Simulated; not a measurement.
Q: All-electron atom: the actinium ion Ac2+ in [Rn] 7s1 (the NIST ground configuration). Method: Dirac Kohn-Sham, PBE, spin-unpolarised, spherical densities, point nucleus; computed with a radial shooting solver on a logarithmic mesh with Libxc functionals. Some entries of the table are withheld. Estimate them.

orbital  occ.  eigenvalue (hartree)  <r> (bohr)
1s1/2       2             -3928.696     0.01432
2s1/2       2             -724.8840     0.05941
2p1/2       2             -698.0718     0.04832
2p3/2       4             -578.5839     0.05815
3s1/2       2             -181.1058      0.1545
3p1/2       2             -168.9708      0.1455
3p3/2       4             -141.6852      0.1632
3d3/2       4                   (1)      0.1410
3d5/2       6                   (2)      0.1463
4s1/2       2             -45.37974      0.3374
4p1/2       2                   (3)      0.3365
4p3/2       4                   (4)      0.3724
4d3/2       4             -24.33496      0.3710
4d5/2       6             -23.04003      0.3819
4f5/2       6                   (5)      0.3761
4f7/2       8                   (6)      0.3817
5s1/2       2             -10.13140      0.7147
5p1/2       2              -8.10111      0.7480
5p3/2       4              -6.53373      0.8280
5d3/2       4              -3.58169         (7)
5d5/2       6              -3.35482         (8)
6s1/2       2              -1.99541       1.596
6p1/2       2              -1.42881       1.790
6p3/2       4              -1.17481       2.008
7s1/2       1              -0.53802       3.708

A: 
(1) 3d3/2 eigenvalue (hartree): -122.3064
(2) 3d5/2 eigenvalue (hartree): -116.6807
(3) 4p1/2 eigenvalue (hartree): -39.97703
(4) 4p3/2 eigenvalue (hartree): -32.98776
(5) 4f5/2 eigenvalue (hartree): -11.70254
(6) 4f7/2 eigenvalue (hartree): -11.37641
(7) 5d3/2 <r> (bohr): 0.9447
(8) 5d5/2 <r> (bohr): 0.9742

The run behind this needed 0.26 s on one thread (processor not recorded).
